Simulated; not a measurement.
Problem. Mc I, 115 electrons, occupied as [Rn] 5f14 6d10 7s2 7p3 (a chosen configuration; the ground configuration is not known). Method: Dirac Kohn-Sham, OLYP, spin-unpolarised, spherical densities, finite nucleus; open shells fill j = l - 1/2 first; Fermi nuclear charge, rms radius 6.1 fm (estimated from 0.836 A^(1/3) + 0.57 fm); computed with a radial shooting solver on a logarithmic mesh with Libxc functionals. Some entries of the table are withheld. Estimate them.

orbital  occ.  eigenvalue (eV)  r(max) (bohr)
1s1/2       2        -205868.9       0.004892
2s1/2       2        -42407.43        0.03283
2p1/2       2        -41464.51        0.02089
2p3/2       4        -28820.66        0.03349
3s1/2       2        -11439.95        0.09505
3p1/2       2        -10949.17        0.08598
3p3/2       4        -7876.982         0.1103
3d3/2       4        -7080.364        0.08312
3d5/2       6        -6574.030        0.08896
4s1/2       2        -3314.771         0.2108
4p1/2       2              (1)         0.2046
4p3/2       4              (2)         0.2488
4d3/2       4        -1793.887         0.2348
4d5/2       6        -1655.515         0.2459
4f5/2       6              (3)            (4)
4f7/2       8              (5)            (6)
5s1/2       2        -885.2685         0.4184
5p1/2       2        -772.0456         0.4207
5p3/2       4        -513.6417         0.5028
5d3/2       4        -347.3458         0.5171
5d5/2       6        -311.4676         0.5397
6s1/2       2        -172.9596         0.8196
6p1/2       2        -130.2765         0.8543
5f5/2       6        -113.3615         0.5721
5f7/2       8        -105.3854         0.5840
6p3/2       4         -72.5946          1.044
6d3/2       4              (7)          1.216
6d5/2       6              (8)          1.288
7s1/2       2         -16.6899          1.820
7p1/2       2          -7.2168          2.092
7p3/2       1          -2.2973          2.938

Solution. 
(1) 4p1/2 eigenvalue (eV): -3067.568
(2) 4p3/2 eigenvalue (eV): -2183.923
(3) 4f5/2 eigenvalue (eV): -1144.355
(4) 4f5/2 r(max) (bohr): 0.2000
(5) 4f7/2 eigenvalue (eV): -1103.240
(6) 4f7/2 r(max) (bohr): 0.2047
(7) 6d3/2 eigenvalue (eV): -22.7194
(8) 6d5/2 eigenvalue (eV): -17.7829

The calculation behind this needed 0.31 s (wall time) on one thread (processor not recorded).
